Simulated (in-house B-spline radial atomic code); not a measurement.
Ionisation energies along the 21-electron series, configuration [Ar] 3d3, as differences of self-consistent energies. NIST's values go from ground level to ground level; the uncertainty of those that are theory runs from under 0.1 % in few-electron ions to several per cent in heavy many-electron ones. Computed with a radial B-spline atomic code at the basis-set limit: non-relativistic Hartree-Fock, average of the configuration, point nuclei.

This level leaves out relativity, spin-orbit splitting included, which matters for heavy ions.

```tsv
ion	configuration after	ionisation energy (eV)	IE/(q+1)² (eV)	-ε less Coulomb ΔSCF (eV)	tabulated value (eV)	tabulated kind	computed minus tabulated (eV)
Yb49+	[Ar] 3d2	4322.7	1.7291	2.1911	4364	tabulated theory	-41
Lu50+	[Ar] 3d2	4487.0	1.7251	2.1932	4532	tabulated theory	-45
Hf51+	[Ar] 3d2	4654.4	1.7213	2.1952	4703	tabulated theory	-49
Ta52+	[Ar] 3d2	4824.8	1.7176	2.1971	4877	tabulated theory	-52
W53+	[Ar] 3d2	4998.2	1.7141	2.199	5063	semi-empirical	-65
Re54+	[Ar] 3d2	5174.7	1.7106	2.2008	5236	tabulated theory	-61
Os55+	[Ar] 3d2	5354.2	1.7073	2.2026	5421	tabulated theory	-67
Ir56+	[Ar] 3d2	5536.7	1.7041	2.2043	5609	tabulated theory	-72
Pt57+	[Ar] 3d2	5722.3	1.701	2.206	5800	tabulated theory	-78
Au58+	[Ar] 3d2	5910.8	1.698	2.2076	5994	tabulated theory	-83
Hg59+	[Ar] 3d2	6102.4	1.6951	2.2091	6192	tabulated theory	-90
Tl60+	[Ar] 3d2	6297.0	1.6923	2.2107	6392	tabulated theory	-95
Pb61+	[Ar] 3d2	6494.7	1.6896	2.2122	6597	tabulated theory	-102
Bi62+	[Ar] 3d2	?	?	?	?	tabulated theory	?
Po63+	[Ar] 3d2	6899.0	1.6843	2.215	7015	tabulated theory	-116
At64+	[Ar] 3d2	7105.7	1.6818	2.2164	7230	tabulated theory	-124
Rn65+	[Ar] 3d2	?	?	?	?	tabulated theory	?
Fr66+	[Ar] 3d2	7528.3	1.677	2.219	7670	tabulated theory	-142
Ra67+	[Ar] 3d2	7744.0	1.6748	2.2203	7890	tabulated theory	-146
Ac68+	[Ar] 3d2	7962.9	1.6725	2.2215	8120	tabulated theory	-157
Th69+	[Ar] 3d2	8184.7	1.6703	2.2227	8350	tabulated theory	-165
Pa70+	[Ar] 3d2	?	?	?	?	tabulated theory	?
U71+	[Ar] 3d2	8637.5	1.6662	2.225	8830	tabulated theory	-193
Np72+	[Ar] 3d2	8868.4	1.6642	2.2262	9070	tabulated theory	-202
```

Q: Fill in the row of Bi62+.

A: ionisation energy (eV): 6695.3; IE/(q+1)² (eV): 1.6869; -ε less Coulomb ΔSCF (eV): 2.2136; tabulated value (eV): 6804; computed minus tabulated (eV): -109.

Q: Fill in the row of Rn65+.

A: ionisation energy (eV): 7315.5; IE/(q+1)² (eV): 1.6794; -ε less Coulomb ΔSCF (eV): 2.2177; tabulated value (eV): 7450; computed minus tabulated (eV): -135.

Q: Fill in the row of Pa70+.

A: ionisation energy (eV): 8409.6; IE/(q+1)² (eV): 1.6682; -ε less Coulomb ΔSCF (eV): 2.2239; tabulated value (eV): 8590; computed minus tabulated (eV): -180.

Run times: 48 timed runs behind this took 0.03 to 0.11 s of wall time each (median 0.05 s), on one thread (processor not recorded).
